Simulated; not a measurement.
Q: These are the eigenvalues of the occupied orbitals of an atom or ion with whole-number occupations (eV). Method: Dirac Kohn-Sham, LDA (Slater exchange, Perdew-Zunger correlation), spin-unpolarised, spherical densities, finite nucleus; Fermi nuclear charge, rms radius of each element as measured or else 0.836 A^(1/3) + 0.57 fm; computed with a radial shooting solver on a logarithmic mesh with Libxc functionals.

| orbital | eigenvalue |
|---|---|
| 1s1/2 | -138541.1 |
| 2s1/2 | -26668.47 |
| 2p1/2 | -25829.61 |
| 2p3/2 | -20286.47 |
| 3s1/2 | -6924.755 |
| 3p1/2 | -6531.341 |
| 3p3/2 | -5229.921 |
| 3d3/2 | -4605.384 |
| 3d5/2 | -4353.155 |
| 4s1/2 | -1874.347 |
| 4p1/2 | -1691.157 |
| 4p3/2 | -1339.200 |
| 4d3/2 | -1048.081 |
| 4d5/2 | -985.2182 |
| 4f5/2 | -601.2621 |
| 4f7/2 | -583.9073 |
| 5s1/2 | -469.3434 |
| 5p1/2 | -393.7428 |
| 5p3/2 | -302.5676 |
| 5d3/2 | -191.2814 |
| 5d5/2 | -177.6542 |
| 6s1/2 | -105.7890 |
| 6p1/2 | -82.0755 |
| 6p3/2 | -65.6601 |
| 5f5/2 | -55.2075 |
| 5f7/2 | -53.1251 |
| 6d3/2 | -37.9617 |
| 6d5/2 | -36.4160 |

Which element is it, and in what charge state? The configuration may be excited. Open shells, if any, are shared by 2j + 1.

A: Z = 99, einsteinium, charge +4: Es4+ in [Xe] 4f14 5d10 5f9 6s1 6p6 6d1. The list shows which subshells hold electrons but not how many an open one holds; the 1s level, -5091.3 hartree, gives Z - s = 100.9 by -(Z - s)^2/2, which with screening and relativity narrows Z to a few neighbours, and the depths of the outer levels then fix element, charge and occupations together.

The calculation behind this needed 0.21 s (wall time) on one thread (processor not recorded).
